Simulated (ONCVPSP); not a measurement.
**What one change does to a pseudopotential (fermium (Fm), ONCV)**

| Quantity | Value |
| --- | --- |
| Element | fermium (Fm) |
| Generator | ONCVPSP 4.0.1 |
| Type | optimised norm-conserving Vanderbilt (ONCV) |
| Functional | PBE |
| Relativity | scalar-relativistic |
| Frozen core | [Xe] 4f14 5d10 |
| Valence charge | 22 |
| Reference configuration | 5f11.5 6s2 6p6 6d0.5 7s2 |
| Partial waves | 6s+7s: rc 2.25 bohr, ncon 4, nbas 8, qcut 4.7 1/bohr, 2 projectors; 6p: rc 1.65 bohr, ncon 4, nbas 8, qcut 5.1 1/bohr, 2 projectors, debl 2.7 Ha; 6d: rc 3.50 bohr, ncon 4, nbas 9, qcut 4.1 1/bohr, 2 projectors, debl 1.8 Ha; 5f: rc 1.35 bohr, ncon 3, nbas 8, qcut 14.3 1/bohr, 2 projectors, debl 0.6 Ha |
| Local potential | polynomial inside 1.30 bohr (lpopt 5, dvloc0 3 Ha) |
| Core correction | polynomial model core, fcfact 0.15 |

Change: s: qcut 3.8.

Cutoffs: the cutoffs (Ha) at which the residual kinetic energy of the hardest occupied pseudo-wave falls to 1 and 0.1 mHa per electron; they do not see the model core or the augmentation charge, which bear on the density cutoff. Errors are all-electron minus pseudo energies relative to the spin-unpolarised reference configuration.

**Question.** Predict the effect on cutoff, ghosts and configuration errors.

**Answer.** The potential gets neither clearly harder nor softer (70 Ha and 80 Ha → 70 Ha and 80 Ha); the f channel sets the loose cutoff, while the largest relative change is in s, which becomes softer; the errors of the 3 common tests hardly move; neither file shows a bound ghost.

| quantity | base | changed |
| --- | --- | --- |
| cutoff, loose | 70 Ha | 70 Ha |
| cutoff, tight | 80 Ha | 80 Ha |
| loose cutoff by channel | s 7.7 Ha, p 39 Ha, d 5.3 Ha, f 70 Ha | s 4.7 Ha, p 39 Ha, d 5.3 Ha, f 70 Ha |
| bound ghosts | none | none |
| GHOST(+) flags under 300 eV | s at 21.3 eV, d at 60.3 eV, p at 187.7 eV | s at 17.0 eV, d at 60.3 eV, p at 187.7 eV |
| tests with a reliable result | 3 of 4 | 3 of 4 |
| error for 5f12 6s2 6p6 6d0 7s2, meV [ΔE -2.73 eV] | -34 | -33 |
| error for 5f12 6s2 6p6 6d0 7s1, meV [ΔE 4.00 eV] | -35 | -33 |
| error for 5f12 6s2 6p6 6d0 7s1 7p1, meV [ΔE 0.66 eV] | -31 | -30 |
| s: phases at 2.29 bohr within 0.05 rad from the reference energy up to (Ha; the scan ends near 5) | 0.6 | 0.4 |
| p: phases at 1.68 bohr within 0.05 rad from the reference energy up to (Ha; the scan ends near 5) | 4.7 | 4.7 |
| d: phases at 3.55 bohr within 0.05 rad from the reference energy up to (Ha; the scan ends near 5) | 2.2 | 2.2 |
| f: phases at 1.37 bohr within 0.05 rad from the reference energy up to (Ha; the scan ends near 5) | to the end of the scan | to the end of the scan |
| rms error of d²Exc/dni dnj with the model core, mHa | 1.49 | 1.55 |

Of two timed runs behind this, the shorter needed 13 s of wall time and the longer 14 s, on one thread (processor not recorded).
